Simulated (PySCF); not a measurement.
A series of related molecules.

All values: wB97X-D/def2-SVPD (PySCF) at GFN2-xTB geometries, gas phase, one conformer each. Core orbitals are frozen in the response; Δα² is half the sum of the squared differences of the principal polarisabilities.

(1) Rank by dipole moment, lowest first.
A. `[CH2:1]=[CH:2][C:3](=[CH2:4])[CH:5]([F:6])[F:7]` with C1–C2–C3–C4 -177°, C2–C3–C5–F6 174°
B. `[H]/[N:6]=[CH:5]/[C:3]([CH:2]=[CH2:1])=[CH2:4]` with C1–C2–C3–C4 180°, C2–C3–C5–N6 180°
C. `[CH2:1]=[CH:2][C:3](=[CH2:4])[CH:5]=[O:6]` with C1–C2–C3–C4 180°, C2–C3–C5–O6 180°
D. `[CH2:1]=[CH:2][C:3](=[CH2:4])[S:5](=[O:6])(=[O:7])[OH:8]` with C1–C2–C3–C4 -179°, C2–C3–S5–O6 -175°, C3–S5–O8–H -110°
E. `[CH2:1]=[CH:2][C:3](=[CH2:4])[CH:5]([Cl:6])[Cl:7]` with C1–C2–C3–C4 180°, C2–C3–C5–Cl6 61°
F. `[CH2:1]=[CH:2][C:3](=[CH2:4])[CH:5]([CH3:6])[CH3:7]` with C1–C2–C3–C4 178°, C2–C3–C5–C6 -155°

(2) Rank by mean static polarisability, lowest first.
A. `C=CC(=C)CF`
B. `[H]/N=C/C(=C)C=C`
C. `C=CC(=C)O[SiH3]`
D. `C=CC(=C)C(Cl)Cl`
E. `C=CC(=C)S(=O)(=O)O`
F. `C=CC(=C)C(C)=S`

(3) Rank by HOMO energy, lowest first.
A. `C=CC(=C)S(=O)(=O)O`
B. `C(=C)C(C(Cl)Cl)=C`
C. `[H]/N=C/C(=C)C=C`
D. `C=CC(=C)CF`
E. `C=CC(=C)O[SiH3]`
F. `C=CC(=C)C(C)=S`

Answers

(1) F (0.30 D), B (1.46 D), E (2.02 D), A (2.21 D), C (2.87 D), D (4.02 D).

(2) A (9.63 Å³), B (10.59 Å³), E (11.72 Å³), C (12.00 Å³), D (13.25 Å³), F (14.18 Å³).

(3) A (-9.45 eV), B (-9.01 eV), D (-8.82 eV), C (-8.64 eV), E (-8.46 eV), F (-8.10 eV).

All values together:

```
            SMILES  formula  μ (D)  HOMO (eV)  LUMO (eV)  α (Å³)  Δα (Å³)  electrons  α per electron (Å³)
   C=CC(=C)O[SiH3]  C4H8OSi   0.35      -8.46       0.95   12.00     5.77         54                0.222
  [H]/N=C/C(=C)C=C    C5H7N   1.46      -8.64       0.15   10.59     6.78         44                0.241
   C=CC(=C)C(Cl)Cl  C5H6Cl2   2.02      -9.01       0.34   13.25     4.42         70                0.189
       C=CC(=C)C=O    C5H6O   2.87      -9.11      -0.37    9.78     6.62         44                0.222
        C=CC(=C)CF    C5H7F   1.65      -8.82       0.71    9.63     6.29         46                0.209
     C=CC(=C)C(C)C    C7H12   0.30      -8.47       0.97   12.89     5.39         54                0.239
C=CC(=C)S(=O)(=O)O  C4H6O3S   4.02      -9.45      -0.02   11.72     5.54         70                0.167
     C=CC(=C)C(F)F   C5H6F2   2.21      -9.10       0.42    9.66     6.13         54                0.179
    C=CC(=C)C(C)=S    C6H8S   2.67      -8.10      -0.77   14.18     6.88         60                0.236
```

Conformers: `[CH2:1]=[CH:2][C:3](=[CH2:4])[O:5][SiH3:6]` with C1–C2–C3–C4 180°, C2–C3–O5–Si6 180°; `[H]/[N:6]=[CH:5]/[C:3]([CH:2]=[CH2:1])=[CH2:4]` with C1–C2–C3–C4 180°, C2–C3–C5–N6 180°; `[CH2:1]=[CH:2][C:3](=[CH2:4])[CH:5]([Cl:6])[Cl:7]` with C1–C2–C3–C4 180°, C2–C3–C5–Cl6 61°; `[CH2:1]=[CH:2][C:3](=[CH2:4])[CH:5]=[O:6]` with C1–C2–C3–C4 180°, C2–C3–C5–O6 180°; `[CH2:1]=[CH:2][C:3](=[CH2:4])[CH2:5][F:6]` with C1–C2–C3–C4 180°, C2–C3–C5–F6 180°; `[CH2:1]=[CH:2][C:3](=[CH2:4])[CH:5]([CH3:6])[CH3:7]` with C1–C2–C3–C4 178°, C2–C3–C5–C6 -155°; `[CH2:1]=[CH:2][C:3](=[CH2:4])[S:5](=[O:6])(=[O:7])[OH:8]` with C1–C2–C3–C4 -179°, C2–C3–S5–O6 -175°, C3–S5–O8–H -110°; `[CH2:1]=[CH:2][C:3](=[CH2:4])[CH:5]([F:6])[F:7]` with C1–C2–C3–C4 -177°, C2–C3–C5–F6 174°; `[CH2:1]=[CH:2][C:3](=[CH2:4])[C:5]([CH3:6])=[S:7]` with C1–C2–C3–C4 159°, C2–C3–C5–C6 145°.

Q: How closely does the mean polarisability follow the number of electrons in this set?

A: The correlation coefficient is 0.65; α per electron runs from 0.167 to 0.241 Å³.

Cost: 9 timed runs behind this (TDDFT wB97X-D/def2-SVPD; inputs of 12 to 19 atoms) needed 20 to 54 s of wall time each (median 25 s), on one thread (processor not recorded).
